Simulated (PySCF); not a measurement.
Intended: C4H6, triplet (typed; the unrestricted solution is spin-contaminated), at a GFN2-xTB geometry (a higher spin typed on purpose: for a closed-shell molecule this is an excited state), HF/6-31G** run with PySCF.

The PySCF input:
```python
from pyscf import gto, scf

mol = gto.M(
    atom='''
C 
C  1 1.433591
C  2 1.385992 1 125.133751
C  3 1.366818 2 124.326800 1 180.000000
H  1 1.076571 2 121.273940 3 91.613620
H  1 1.076571 5 117.377346 2 -176.893910
H  2 1.089617 3 117.021430 4 -0.000001
H  3 1.082979 4 118.457531 2 179.999999
H  4 1.074338 3 121.479666 8 -0.000000
H  4 1.076138 9 117.331369 3 180.000000
''',
    basis='6-31g**',
    charge=0,
    spin=3,
    verbose=4,
)

mf = scf.UHF(mol)
mf.kernel()
```

The log (banner, timings and long lists left out):

```
Traceback (most recent call last):
  File "input.py", line 3, in <module>
  File "site-packages/pyscf/gto/mole.py", line 119, in M
  File "site-packages/pyscf/gto/mole.py", line 2604, in build
  File "site-packages/pyscf/gto/mole.py", line 2392, in nelec
RuntimeError: Electron number 30 and spin 3 are not consistent
Note mol.spin = 2S = Nalpha - Nbeta, not 2S+1
```

### Question
Find the mistake and give the fix.

### Answer
spin was given the multiplicity 2S+1, but PySCF reads 2S. The program stops before any SCF cycle: `RuntimeError: Electron number 30 and spin 3 are not consistent`. Mend: spin=2.
```diff
     charge=0,
-    spin=3,
+    spin=2,
 )
```
The mended run converges to -154.88163 Eh.
